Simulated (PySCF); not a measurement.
# Two-component Hartree-Fock for At (astatine, neutral)

Start: [Xe] 4f14 5d10 6s2 6p5; 6p1/2 filled at m_j = -1/2, +1/2; 6p3/2 filled at m_j = -1/2, +1/2, +3/2. Calculated with PySCF 2.14 in x2c-SVPall-2c with one added diffuse shell each of s, p type (8s12p7d2f, 93 functions): generalised Hartree-Fock with the X2C-1e Hamiltonian and a Gaussian nucleus; one run each with spin-orbit coupling (SO) switched off, then screened by Boettger's factors.

| spinor shell | electrons | ε, spin-free (eV) | ε, screened SO (eV) | weight of nominal j (screened SO) | rms radius, screened SO (bohr) |
| --- | --- | --- | --- | --- | --- |
| 1s1/2 | 2 | -96279.1 | -96230.1 | 1.000 | 0.0172 |
| 2s1/2 | 2 | -17617.2 | -17601.2 | 1.000 | 0.0695 |
| 2p1/2 | 2 | -15011.3 | -16902.7 | 1.000 | 0.0585 |
| 2p3/2 | 4 | -15011.3 | -14297.2 | 1.000 | 0.0672 |
| 3s1/2 | 2 | -4373.6 | -4367.9 | 1.000 | 0.177 |
| 3p1/2 | 2 | -3623.8 | -4052.4 | 1.000 | 0.169 |
| 3p3/2 | 4 | -3623.8 | -3457.2 | 1.000 | 0.186 |
| 3d3/2 | 4 | -2876.6 | -2948.0 | 1.000 | 0.163 |
| 3d5/2 | 6 | -2876.6 | -2823.8 | 1.000 | 0.167 |
| 4s1/2 | 2 | -1071.0 | -1068.8 | 1.000 | 0.386 |
| 4p1/2 | 2 | -821.41 | -929.09 | 1.000 | 0.388 |
| 4p3/2 | 4 | -821.41 | -778.63 | 1.000 | 0.423 |
| 4d3/2 | 4 | -535.85 | -551.38 | 1.000 | 0.432 |
| 4d5/2 | 6 | -535.85 | -523.20 | 1.000 | 0.438 |
| 4f5/2 | 6 | -222.52 | -224.87 | 1.000 | 0.452 |
| 4f7/2 | 8 | -222.52 | -218.43 | 1.000 | 0.455 |
| 5s1/2 | 2 | -212.45 | -211.64 | 1.000 | 0.844 |
| 5p1/2 | 2 | -137.94 | -159.50 | 1.000 | 0.895 |
| 5p3/2 | 4 | -137.94 | -128.96 | 1.000 | 0.981 |
| 5d3/2 | 4 | -49.607 | -51.525 | 1.000 | 1.19 |
| 5d5/2 | 6 | -49.607 | -47.380 | 1.000 | 1.21 |
| 6s1/2 | 2 | -25.552 | -25.368 | 1.000 | 2.15 |
| 6p1/2 | 2 | -10.312 | -12.746 | 0.987 | 2.57 |
| 6p3/2 | 3 | -10.312 | -9.233 | 0.991 | 2.96 |

```json
{"quantity": "E (hartree)", "spin-free": "-22848.07155", "screened SO": "-22896.38681"}
{"quantity": "M_J", "spin-free": "3/2", "screened SO": "3/2"}
{"quantity": "⟨J²⟩", "spin-free": "3.757", "screened SO": "3.756"}
{"quantity": "⟨L²⟩", "spin-free": "2.004", "screened SO": "2.284"}
{"quantity": "⟨S²⟩", "spin-free": "0.753", "screened SO": "1.038"}
```

Each row is a mean over spinors that exchange with the open shell spreads, by up to 1.962 eV (6s1/2).

Breit and QED terms are absent; they matter most for the inner s and p1/2 levels.

Densities and radii are taken from the X2C orbitals without a picture-change correction, which distorts them close to the nucleus.

Without spin-orbit coupling the j labels of p, d and f shells carry no meaning; the spin-free column gives the mean over the occupied spinors of each nl shell.
